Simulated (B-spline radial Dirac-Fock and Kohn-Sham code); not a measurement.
## X-ray scattering factor of Lr

System: neutral lawrencium, [Rn] 5f14 6d1 7s1 7p1 (an excited configuration).

The run's input, task.json:

```json
{"items": [{
  "Z": 103,
  "q": 0,
  "cfg": [[1, 0, 2], [2, 0, 2], [2, 1, 6], [3, 0, 2], [3, 1, 6], [3, 2, 10], [4, 0, 2], [4, 1, 6], [4, 2, 10], [4, 3, 14], [5, 0, 2], [5, 1, 6], [5, 2, 10], [5, 3, 14], [6, 0, 2], [6, 1, 6], [6, 2, 1], [7, 0, 1], [7, 1, 1]],
  "A": 266,
  "rrms": 5.9465,
  "do": ["scatter"],
  "s": [0.0, 0.07, 0.08, 0.09, 0.11, 0.13, 0.15, 0.18, 0.21, 0.25, 0.29, 0.34, 0.41, 0.48, 0.56, 0.67, 0.78, 0.92, 1.09, 1.28, 1.51, 1.78, 2.1],
  "pz": [0, 0.1, 0.2, 0.3, 0.4, 0.5, 0.6, 0.8, 1.0, 1.2, 1.4, 1.6, 1.8, 2.0, 2.5, 3.0, 4.0, 5.0, 7.0, 10.0, 15.0, 20.0, 30.0, 40.0, 60.0, 100.0],
  "hv_scatter": [1000, 8047.8, 20000, 30000, 100000, 200000, 500000, 1000000]
}]}
```

Command: `python xray_run.py task.json out`

These are calculated numbers from a radial B-spline solver; the model is relativistic Hartree-Fock (Dirac-Fock) wave functions, averaged over the configuration. f₀ is the Fourier transform of the spherical electron density, S the Waller-Hartree incoherent function, and s = sin θ/λ.

```csv
s (Å⁻¹),f₀,S
0,103.000,0.000
0.07,99.889,3.577
0.08,99.143,4.272
0.09,98.365,4.967
0.11,96.738,6.357
0.13,95.032,7.739
0.15,93.258,9.107
0.18,90.489,11.111
0.21,87.628,13.028
0.25,83.745,15.422
0.29,79.887,17.654
0.34,75.237,20.294
0.41,69.246,23.810
0.48,63.965,27.120
0.56,58.767,30.646
0.67,52.839,35.131
0.78,48.000,39.254
0.92,42.989,43.992
1.09,38.112,49.123
1.28,33.667,54.187
1.51,29.129,59.258
1.78,24.603,63.840
2.1,20.307,68.122
```

f₀ starts at the number of electrons, 103, and has fallen to half at s ≈ 0.70 Å⁻¹. The sum of ⟨r²⟩ over the electrons is 108.5 bohr². It fixes the forward electron scattering factor, f_e(0) = (a₀/3)Σ⟨r²⟩ = 19.132 Å.
